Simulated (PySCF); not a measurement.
Cl$_{3}$La, charge +1, doublet, geometry from GFN2-xTB (such geometries of metal compounds can be far from the true shape) (the multiplicity is a formal guess) (core potentials on La).

PySCF was given this input:
```python
from pyscf import gto, scf, dft

mol = gto.M(
    atom='''
La    0.107624   -0.300283   -0.770851
Cl   -1.965824   -0.743943    0.618337
Cl    0.203236    2.019036    0.453968
Cl    1.401731   -0.268260    1.512311
''',
    basis='def2-sv(p)',
    ecp={'La': 'def2-sv(p)'},
    charge=1,
    spin=1,
    verbose=5,
)

mf = dft.UKS(mol)
mf.xc = 'b3lyp'
mf.kernel()
```

Question: What does this run give for the <S^2>, number of basis functions, Mulliken (on the basis functions themselves) charges in atom order, HOMO energy?

Answer: 
```yaml
"<S^2>": 0.756
number_of_basis_functions: 79
Mulliken (on the basis functions themselves) charges in atom order: La1 1.33, Cl2 -0.22, Cl3 -0.06, Cl4 -0.06
HOMO energy: -12.75 eV
```

These values belong to the state on which the SCF converged, which isn't shown to be the lowest.
